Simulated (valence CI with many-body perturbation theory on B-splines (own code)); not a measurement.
Th49+: what each term of the Hamiltonian does

Calculated by relativistic CI+MBPT: five valence electrons over a frozen Dirac-Fock core [Kr], radial functions for each j: 7 s, 7 p, 8 d, 6 f, 4 g, 1 h, with the one-electron correlation potential Σ1, the two-electron term Σ2, the three-electron term Σ3, Breit, model QED; selected CI, second order for the rest (own B-spline code, finite nucleus).

The last digits are not significant, and no measured levels were compared; by estimate large intervals hold to a few tenths of a per cent, small ones and those within an open d or f shell to about a per cent. The list stops below the first excitations out of the core. Only levels of the ground parity were solved; by the run's estimate the other parity begins above the list, which can be wrong where configurations are misplaced.

Each rung adds one term. CI alone is the Dirac-Coulomb CI over the frozen core; QED comes last and gives the full result, which names the levels. Energies are above (4d3/2^4 4d5/2) J=5/2 on the same rung, in cm⁻¹.

Levels are named by their leading jj configuration (3d3/2^4 stands for four electrons in 3d with j = 3/2), which in mixed levels can hold well under half, so a name can repeat and another be missing. Letters in brackets count levels of one name in rising energy.

| Level | CI alone | + Σ1 | + Σ2 | + Σ3 | + Breit | Full |
| --- | --- | --- | --- | --- | --- | --- |
| (4d3/2^3 4d5/2^2) J=5/2 [a] | 356541 | 357842 | 360049 | 361116 | 354249 | 355258 |
| (4d3/2^3 4d5/2^2) J=7/2 [a] | 408728 | 410035 | 409807 | 409740 | 401915 | 402915 |
| (4d3/2^3 4d5/2^2) J=3/2 [a] | 413111 | 414411 | 415687 | 415308 | 408811 | 409812 |
| (4d3/2^3 4d5/2^2) J=11/2 | 422896 | 424223 | 422201 | 421977 | 411976 | 412977 |
| (4d3/2^3 4d5/2^2) J=9/2 | 441783 | 443114 | 441195 | 440747 | 431903 | 432910 |
| (4d3/2^3 4d5/2^2) J=5/2 [b] | 455162 | 456493 | 455464 | 454813 | 446955 | 447968 |
| (4d3/2^3 4d5/2^2) J=1/2 | 470372 | 471726 | 471302 | 470320 | 463363 | 464392 |
| (4d3/2^3 4d5/2^2) J=7/2 [b] | 474251 | 475584 | 473207 | 471687 | 463693 | 464699 |
| (4d3/2^3 4d5/2^2) J=3/2 [b] | 544487 | 545845 | 546469 | 544355 | 537844 | 538879 |
| (4d3/2^2 4d5/2^3) J=5/2 [a] | 757389 | 759968 | 763819 | 764414 | 750880 | 752878 |
| (4d3/2^2 4d5/2^3) J=7/2 [a] | 799547 | 802158 | 803426 | 803335 | 788550 | 790559 |
| (4d3/2^2 4d5/2^3) J=11/2 | 809337 | 811968 | 811489 | 811402 | 794542 | 796549 |
| (4d3/2^2 4d5/2^3) J=9/2 [a] | 814115 | 816734 | 816850 | 816500 | 800612 | 802618 |
| (4d3/2^2 4d5/2^3) J=1/2 [a] | 826326 | 828943 | 830555 | 829947 | 816600 | 818608 |
| (4d3/2^2 4d5/2^3) J=13/2 | 838161 | 840812 | 838500 | 837894 | 819249 | 821254 |
| (4d3/2^2 4d5/2^3) J=3/2 [a] | 832411 | 835005 | 839762 | 838786 | 825249 | 827259 |
| (4d3/2^2 4d5/2^3) J=5/2 [b] | 840539 | 843157 | 844061 | 843084 | 828544 | 830552 |
| (4d3/2^2 4d5/2^3) J=9/2 [b] | 866286 | 868901 | 870735 | 869458 | 853922 | 855932 |
| (4d3/2^2 4d5/2^3) J=7/2 [b] | 878358 | 880996 | 879807 | 878105 | 862226 | 864237 |
| (4d3/2^2 4d5/2^3) J=5/2 [c] | 878355 | 880968 | 883323 | 881775 | 868058 | 870067 |
| (4d3/2^2 4d5/2^3) J=3/2 [b] | 883908 | 886519 | 885943 | 883355 | 868708 | 870706 |
| (4d3/2^2 4d5/2^3) J=1/2 [b] | 905862 | 908470 | 910367 | 907938 | 894316 | 896321 |
| (4d3/2^2 4d5/2^3) J=7/2 [c] | 911971 | 914599 | 915542 | 913239 | 898070 | 900082 |
| (4d3/2^2 4d5/2^3) J=9/2 [c] | 949630 | 952274 | 950772 | 948269 | 932775 | 934790 |
| (4d3/2^2 4d5/2^3) J=3/2 [c] | 1005420 | 1008050 | 1005900 | 1002360 | 988888 | 990896 |
| (4d3/2^2 4d5/2^3) J=5/2 [d] | 1023760 | 1026410 | 1025830 | 1022160 | 1008560 | 1010580 |
| (4d3/2 4d5/2^4) J=5/2 [a] | 1204780 | 1208660 | 1215550 | 1214350 | 1193790 | 1196790 |
| (4d3/2 4d5/2^4) J=7/2 [a] | 1247780 | 1251690 | 1256590 | 1254940 | 1233200 | 1236220 |
| (4d3/2 4d5/2^4) J=3/2 [a] | 1255430 | 1259330 | 1265510 | 1263820 | 1243390 | 1246400 |
| (4d3/2 4d5/2^4) J=11/2 | 1262490 | 1266420 | 1269360 | 1267800 | 1243920 | 1246930 |
| (4d3/2 4d5/2^4) J=9/2 | 1286840 | 1290760 | 1293240 | 1291020 | 1268380 | 1271400 |

**Question.** How does the ionisation energy move along the ladder, and which term matters most?

**Answer.** CI alone 2733.8, + Σ1 2736.6, + Σ2 2740.4, + Σ3 2740.4, + Breit 2739.0, + QED 2739.1 eV. The largest step is Σ2, 3.8 eV. NIST lists 2737 ± 4 eV (theoretical).

Timing: the calculation behind this took 4 min on one thread of Arm Neoverse V1. The host was shared, so the time is rough.
